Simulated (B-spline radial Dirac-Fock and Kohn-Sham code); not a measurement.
## Hs⁷⁸⁺: scattering cross sections and density moments

System: the Hs⁷⁸⁺ ion, [Ar] 3d10 4s2 (predicted ground configuration).

Calculated with a radial B-spline solver, using Dirac-Fock orbitals of the configuration average with a finite nucleus.

```
Sum of ⟨r⟩                          : 2.830 bohr
Sum of ⟨r²⟩                         : 0.3962 bohr²
Sum of ⟨1/r⟩                        : 865.62 per bohr
Langevin diamagnetic susceptibility : -0.314 × 10⁻⁶ cm³/mol
Lamb shielding (α²/3)Σ⟨1/r⟩         : 15370 ppm
```

Coherent scattering is the Thomson cross section weighted by f₀², without anomalous dispersion; incoherent scattering is Klein-Nishina weighted by S. The Lamb formula is the non-relativistic shielding expression. Electron correlation is left out. A dash stands where the photon energy is too low for the impulse approximation behind that column.

| hν (keV) | coherent (b) | incoherent (b) | incoherent per electron (b) |
| --- | --- | --- | --- |
| 1 | 598.3 | – | – |
| 2 | 597.2 | – | – |
| 10 | 563.0 | – | – |
| 17.4793 | 501.3 | – | – |
| 20 | 477.2 | – | – |
| 30 | 380.7 | 3.175 | 0.106 |
| 500 | 6.530 | 7.778 | 0.259 |
| 1000 | 1.828 | 6.040 | 0.201 |

Incoherent scattering overtakes coherent scattering between 30 and 500 keV.
